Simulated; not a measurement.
The numbers below are computed, except where a source is named.
All-electron atom: Po70+ in [Ne] 3s2 3p2.

Code: a radial shooting solver on a logarithmic mesh with Libxc functionals. Model: scalar-relativistic Kohn-Sham, BLYP, spin-polarised, spherical densities, finite nucleus; open shells are filled with parallel spins first (spin-orbit coupling, left out, can overturn this in heavy ions); Fermi nuclear charge, rms radius 5.5628 fm.

Energy parts (hartree):
part                       energy
total                 -16033.0110
kinetic                18929.5897
electron-nucleus      -36074.8144
Hartree                 1296.4060
exchange-correlation    -184.1922

Orbitals (lengths in bohr, moments of r in powers of bohr; r(max) is where P^2 peaks):
| orbital | occ. | eigenvalue (hartree) | r(max) | <r^2> | <1/r> | <r^4> |
|---|---|---|---|---|---|---|
| 1s up | 1 | -3656.164 | 0.009479 | 0.0003353 | 105.2 | 3.127e-07 |
| 1s down | 1 | -3655.823 | 0.009479 | 0.0003352 | 105.2 | 3.127e-07 |
| 2s up | 1 | -838.7351 | 0.05495 | 0.004956 | 25.02 | 0.00004232 |
| 2s down | 1 | -838.4766 | 0.05495 | 0.004953 | 25.02 | 0.00004225 |
| 2p up | 3 | -749.4743 | 0.04585 | 0.004222 | 21.79 | 0.00003496 |
| 2p down | 3 | -749.1204 | 0.04587 | 0.004220 | 21.79 | 0.00003491 |
| 3s up | 1 | -339.5888 | 0.1485 | 0.02795 | 10.05 | 0.001145 |
| 3s down | 1 | -338.4104 | 0.1485 | 0.02798 | 10.05 | 0.001148 |
| 3p up | 2 | -313.5796 | 0.1471 | 0.02798 | 9.123 | 0.001185 |
| 3p down | 0 | -312.4123 | 0.1471 | 0.02801 | 9.120 | 0.001190 |

The highest occupied level is 3p up at -8532.9 eV. The density falls to 0.001 e/bohr^3 at r = 0.48 bohr. Summed over all electrons, <r^2> = 0.1478 bohr^2, which gives a Langevin (diamagnetic) susceptibility term of -0.117 x 10^-6 cm^3/mol. The electron density at the nucleus is 3.488e+06 e/bohr^3 (large components only). For comparison, the ionisation energy in NIST's Atomic Spectra Database is 9050 eV (theoretical). In exact Kohn-Sham theory the highest level is minus the ionisation energy; the functional's error, spin-orbit coupling or QED terms that a run lacks, the filling of open shells and the uncertainty of a tabulated value can all part the two.

Run on one thread of a shared host, so times are rough (Arm Neoverse V2): 0.1 s of CPU time, 0.1 s wall, 13 iterations on 2189 mesh points.
